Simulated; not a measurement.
Reaction (ligand exchange at the Si–C bond): `BC[SiH](C)F` + `O[SiH](O)S` → `C[SiH](F)S[SiH](O)O` + `BC`

Isolated molecules relaxed with PBE0-D4/def2-TZVP; ΔE leaves out vibrations. CCSD(T)/CBS is the MP2 limit (def2-TZVPP, def2-QZVPP) plus CCSD(T) − MP2 in def2-TZVPP, frozen cores. This one scheme is used for every species. DFT in def2-TZVPP. One conformer a species, not always the lowest.

`BC[SiH](C)F`:

Z-matrix (Å, degrees):
```
C
Si 1 1.878
B 1 1.533 2 110.5
H 1 1.096 2 103.5 3 -122.5
H 1 1.095 2 103.4 3 122.4
F 2 1.606 1 106.7 3 178.8
C 2 1.852 1 112.7 3 59.7
H 2 1.485 1 110.5 3 -65.7
H 3 1.198 1 120.9 2 87.3
H 3 1.199 1 120.7 2 -89.2
H 7 1.094 2 110.1 1 -65.5
H 7 1.092 2 111.1 1 174.7
H 7 1.093 2 111.2 1 54.0
```

`O[SiH](O)S`:

```xyz
8

O    -0.869    0.571    1.044
Si    0.326    0.421   -0.071
O    -0.374    0.668   -1.522
S     1.307   -1.463    0.160
H    -0.697    0.193    1.908
H     1.410    1.414    0.059
H    -1.281    0.378   -1.631
H     0.176   -2.182    0.052
```

`C[SiH](F)S[SiH](O)O`:

```xyz
14

C    -1.438   -0.381    2.364
Si   -0.878    0.145    0.683
F    -1.682   -0.713   -0.423
S     1.193   -0.266    0.489
Si    1.533    0.522   -1.484
O     2.748   -0.356   -2.127
O     0.140    0.521   -2.333
H    -2.517   -0.239    2.466
H    -0.938    0.213    3.132
H    -1.208   -1.434    2.539
H    -1.179    1.563    0.383
H     2.011    1.912   -1.469
H     2.722   -1.310   -2.035
H    -0.507   -0.174   -2.185
```

`BC`:

```xyz
7

B     0.649   -0.087   -0.587
C    -0.543    0.082    0.387
H     0.932   -1.163   -1.033
H     1.355    0.841   -0.862
H    -1.336   -0.662    0.285
H    -0.090   -0.098    1.378
H    -0.967    1.086    0.433
```

| level | ΔE (kJ/mol) |
| --- | --- |
| PBE | -60.7 |
| PBE0 | -61.2 |
| MP2/def2-TZVPP | -63.8 |
| CCSD(T)/def2-TZVPP | -59.3 |

Q: What does CCSD(T)/CBS give? (Best estimate.)

A: Computed: -62.0 kJ/mol. The listed levels differ from it by 1.3, 0.8, -1.8, 2.7 kJ/mol.

Largest T1 diagnostic among the species: 0.012.

The D4 term adds −6.8 kJ/mol with B3LYP and −3.7 kJ/mol with PBE0; it sums over pairs of atoms, weighted by their polarisabilities, and B3LYP, whose exchange is more repulsive, gets the larger term.

B3LYP here is the variant with VWN-RPA as its local correlation; programs differ in this.

CCSD(T)/CBS has its own doubt, a few kJ/mol and more with outer-core shells, so smaller differences from it don't rank the levels.

Wall-clock times of runs on species here (7 to 14 atoms): PBE0-D4/def2-TZVPP single point (4 runs), 1.3 to 6 s each on 2 to 4 threads, plus one NVIDIA H100 GPU for one of the runs; MP2/def2-QZVPP single point (3 runs), 16 to 41 s each on 2 to 4 threads, plus one NVIDIA H100 GPU for one of the runs; PBE0-D4/def2-TZVP relaxation (4 runs), 12 to 82 s each on 2 to 4 threads, plus one NVIDIA H100 GPU for one of the runs; PBE0-D4/def2-TZVP vibrational analysis (2 runs), 38 s to 1.8 min each on 2 threads. They ran on AMD EPYC 7R13 or Arm Neoverse V1 (where recorded). Some hosts and some GPUs were shared with other jobs. The program was a development build.
